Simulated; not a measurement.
Species: the nitrogen ion N2+. Configuration: [He] 2p3 (not the ground configuration). All-electron calculation, Dirac Kohn-Sham, BLYP, spin-unpolarised, spherical densities, point nucleus; open shells are shared between the two j in proportion to 2j + 1. Program: a radial shooting solver on a logarithmic mesh with Libxc functionals.

X-ray form factor f0, the Fourier transform of the density (f0(0) = 5):

sin(theta)/lambda (1/angstrom)  f0 (electrons)
0.05                                     4.908
0.1                                      4.651
0.15                                     4.279
0.2                                      3.853
0.25                                     3.428
0.3                                      3.041
0.4                                      2.435
0.5                                      2.038
0.6                                      1.782
0.8                                      1.467
1                                        1.243
1.25                                     1.004
1.5                                      0.800
2                                        0.495

Time and hardware: the run behind this took 0.05 s of wall time on one thread (processor not recorded).
